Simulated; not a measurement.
One change: `F[SiH2]C1(F)CO1` becomes `NC1(F)CO1`.

PBE0-D4/def2-TZVP geometries, multiplicity 1. Each molecule was computed in one conformer, which needn't be the lowest.

```csv
property,`F[SiH2]C1(F)CO1`
size of the dipole moment (ωB97M-V/def2-TZVPP) / D,1.51
size of the dipole moment (B3LYP/def2-TZVPP) / D,1.49
HOMO–LUMO gap (B3LYP/def2-TZVPP) / eV,7.80
size of the dipole moment (PBE/def2-TZVPP) / D,1.32
LUMO energy (PBE/def2-TZVPP) / eV,-1.14
LUMO energy (ωB97M-V/def2-TZVPP) / eV,1.51
```

(1) Give the same properties after the change, and the shifts. (An estimate is asked.)

## Answers

(1) The calculation gave: 
```tsv
property	`NC1(F)CO1`	shift
size of the dipole moment (ωB97M-V/def2-TZVPP) / D	1.99	0.48
size of the dipole moment (B3LYP/def2-TZVPP) / D	1.98	0.49
HOMO–LUMO gap (B3LYP/def2-TZVPP) / eV	8.63	0.83
size of the dipole moment (PBE/def2-TZVPP) / D	1.85	0.53
LUMO energy (PBE/def2-TZVPP) / eV	0.29	1.43
LUMO energy (ωB97M-V/def2-TZVPP) / eV	2.48	0.97
```

With PBE0 the HOMO rises by 0.36 eV and the LUMO rises by 1.37 eV, so the gap widens by about 1.01 eV. PBE moves the HOMO by 0.43 eV and ωB97M-V by 0.25 eV. Dipoles are sizes alone; their direction can turn.

Positive LUMOs are unbound, so they and the gaps depend on the basis.

B3LYP here is the variant with VWN-RPA as its local correlation; programs differ in this.

Wall times of runs on species here (9 to 10 atoms): PBE0-D4/def2-TZVPP single point (2 runs), 1.9 to 2.7 s each on 2 to 4 threads; PBE0-D4/def2-TZVP vibrational analysis, 1.7 min on 4 threads. They ran on AMD EPYC 7R13 or Intel Xeon Platinum 8559C. The hosts were shared, and the program was a development build.
